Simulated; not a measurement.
Cd4+, 44 electrons, occupied as [Kr] 4d8. Calculated with a radial shooting solver on a logarithmic mesh with Libxc functionals: non-relativistic Kohn-Sham, XLYP, spin-unpolarised, spherical densities, point nucleus; relativity is left out, which matters for an element this heavy.

Unscreened Slater integrals over Kohn-Sham orbitals (hartree). Empty in this configuration: 5s.

integral,value
"F0(4d,4d)",0.78782
"F2(4d,4d)",0.39813
"F4(4d,4d)",0.26271
"F0(4d,4p)",0.85473
"F2(4d,4p)",0.43195
"G1(4d,4p)",0.54873
"G3(4d,4p)",0.33820
"F0(4d,4s)",0.87497
"G2(4d,4s)",0.41579
"F0(4d,3d)",1.0567
"F2(4d,3d)",0.21885
"F4(4d,3d)",0.097977
"G0(4d,3d)",0.069030
"G2(4d,3d)",0.080695
"G4(4d,3d)",0.061619
"F0(4d,5s)",0.49067
"G2(4d,5s)",0.068621
"F0(4p,4p)",0.94172
"F2(4p,4p)",0.49524
"F0(4p,4s)",0.96886
"G1(4p,4s)",0.66237
"F0(4p,3d)",1.2197
"F2(4p,3d)",0.28975
"G1(4p,3d)",0.091668
"G3(4p,3d)",0.089584
"F0(4p,5s)",0.50363
"G1(4p,5s)",0.037660
"F0(4s,4s)",0.99876
"F0(4s,3d)",1.2775
"G2(4s,3d)",0.099563
"F0(4s,5s)",0.50726
"G0(4s,5s)",0.026111
"F0(3d,3d)",2.7170
"F2(3d,3d)",1.3574
"F4(3d,3d)",0.86682
"F0(3d,5s)",0.54637
"G2(3d,5s)",0.014098
"F0(5s,5s)",0.40682

Derived for the open shells (J is the average intra-shell exchange parameter used in DFT+U). 4d: Racah B = F2/49 - 5 F4/441 = 0.005147 hartree, C = 35 F4/441 = 0.02085 hartree, C/B = 4.05, F4/F2 = 0.660, J = (F2 + F4)/14 = 0.04720 hartree.

Timing: the run behind this needed 0.14 s of wall time on one thread (processor not recorded).
